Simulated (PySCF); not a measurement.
# Core-level binding energies of Ga(NMe3)2H3

Species: Ga(NMe3)2H3, C6H21GaN2.
Structure used (PBE0-D3(BJ)/def2-SVP), in Å, numbered top down from 1:
```
atom  x, y, z in Å
Ga1   -0.004   -0.006   -0.002
N2    -0.003   -0.005    2.326
C3     0.640    1.224    2.758
C4    -1.388   -0.061    2.761
C5     0.738   -1.176    2.764
H6     0.682    1.303    3.862
H7     0.087    2.086    2.359
H8     1.664    1.262    2.359
H9    -1.934    0.805    2.359
H10   -1.859   -0.973    2.368
H11   -1.474   -0.058    3.866
H12    0.260   -2.083    2.368
H13    1.763   -1.130    2.370
H14    0.781   -1.247    3.870
N15    0.008    0.001   -2.331
C16    0.766    1.165   -2.757
C17    0.638   -1.233   -2.765
C18   -1.374    0.076   -2.771
H19    0.815    1.243   -3.862
H20    1.788    1.103   -2.358
H21    0.297    2.075   -2.357
H22    1.659   -1.287   -2.361
H23    0.072   -2.092   -2.376
H24    0.686   -1.306   -3.870
H25   -1.934   -0.782   -2.372
H26   -1.834    0.995   -2.380
H27   -1.456    0.076   -3.876
H28    1.593   -0.018    0.001
H29   -0.793    1.381   -0.003
H30   -0.816   -1.381   -0.006
```

Theory: PySCF, delta-SCF UKS SCAN, pcX-2 on the ionised atom, pcseg-1 elsewhere, spin-free X2C. Binding energies are ΔSCF values: E(core-ionised, relaxed orbitals) − E(ground state) at a fixed geometry, referred to the vacuum level.

**Question.** What binding energy does each computed site have?

**Answer.** 
| atom(s) | bonded to | level | binding energy (eV) | count |
| --- | --- | --- | --- | --- |
| C3 (×6) | N and 3 H | C 1s | 291.24 | 6 |
| N2/N15 | 3 C and Ga | N 1s | 405.07 | 2 |

**Question.** Express the binding energy of N 1s of N2 (atom 2)/N15 in atomic units and per mole.

**Answer.** 405.07 eV = 14.8860 Eh = 39083 kJ/mol.

Atoms equivalent by their bonding share one computed value, that of the first of them. No level of gallium is listed. Geometry: PBE0-D3(BJ)/def2-SVP; no solvent, vibrations or thermal averaging.

The PySCF run behind this (30 atoms in its input) took 34 s (wall time) on 2 threads of Intel Xeon 6975P-C, with a peak memory of 1.4 GiB. The host was shared with other jobs.
